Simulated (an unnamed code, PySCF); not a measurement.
Spin states of C4O4Os (SMILES [O+]#[C-]->[Os](<-[C-]#[O+])(<-[C-]#[O+])<-[C-]#[O+]), each relaxed with B3LYP-D3(BJ)/def2-TZVP.
State 1 (charge 0, multiplicity 1):
```xyz
9

Os    -0.0099    -0.0148    -0.0264
O      1.1026     1.8767    -2.1843
C      0.5749     1.1980    -1.4329
O      0.8840    -1.7800     2.3309
C      0.4338    -1.1628     1.4823
O     -0.6972    -2.3297    -1.9339
C     -0.3195    -1.5012    -1.2448
O     -1.3394     2.1733     1.6808
C     -0.7343     1.4066     1.0894
```
State 2 (charge 0, multiplicity 3):
```xyz
9

Os    -0.0116    -0.0148    -0.0266
O      0.2139     1.9496    -2.4341
C      0.1264     1.2290    -1.5517
O     -0.0453    -1.9686     2.4000
C     -0.0377    -1.2524     1.5097
O      0.2215    -2.4346    -1.9751
C      0.1407    -1.5470    -1.2601
O     -0.4367     2.3939     1.9030
C     -0.2761     1.5109     1.1959
```

Singlets are restricted, other states unrestricted; no spin–orbit coupling, no relativity up to Kr; see below for the cores. The largest T1 diagnostic is 0.023.

Correlated levels freeze the inner cores; with def2 sets outer-core shells near the valence are correlated too.

The values were computed with the unnamed code (Gaussian orbitals); PySCF for the dispersion terms.  In def2 rows elements past Kr take small-core potentials, without spin–orbit coupling.

```json
[
 {"level": "SVWN5/def2-TZVPP", "energy of the multiplicity-3 state less that of the multiplicity-1 state (kcal/mol)": "35.62"},
 {"level": "r2SCAN/def2-TZVPP", "energy of the multiplicity-3 state less that of the multiplicity-1 state (kcal/mol)": "25.31"},
 {"level": "PBE0-D3(BJ)/def2-TZVPP", "energy of the multiplicity-3 state less that of the multiplicity-1 state (kcal/mol)": "23.70"},
 {"level": "BHLYP-D3(BJ)/def2-TZVPP", "energy of the multiplicity-3 state less that of the multiplicity-1 state (kcal/mol)": "18.07"},
 {"level": "CAM-B3LYP-D3(BJ)/def2-TZVPP", "energy of the multiplicity-3 state less that of the multiplicity-1 state (kcal/mol)": "21.82"},
 {"level": "wB97M-V/def2-TZVPP", "energy of the multiplicity-3 state less that of the multiplicity-1 state (kcal/mol)": "21.32"},
 {"level": "B2PLYP-D3(BJ)/def2-TZVPP", "energy of the multiplicity-3 state less that of the multiplicity-1 state (kcal/mol)": "31.50"},
 {"level": "B2PLYP-D4/def2-TZVPP", "energy of the multiplicity-3 state less that of the multiplicity-1 state (kcal/mol)": "31.48"},
 {"level": "CCSD(T)/def2-SVP", "energy of the multiplicity-3 state less that of the multiplicity-1 state (kcal/mol)": "[?]"}
]
```

**Question.** Complete the blanks.

**Answer.** 
- CCSD(T)/def2-SVP, energy of the multiplicity-3 state less that of the multiplicity-1 state (kcal/mol): 28.91

The unnamed code is a quantum-chemistry and plane-wave program.
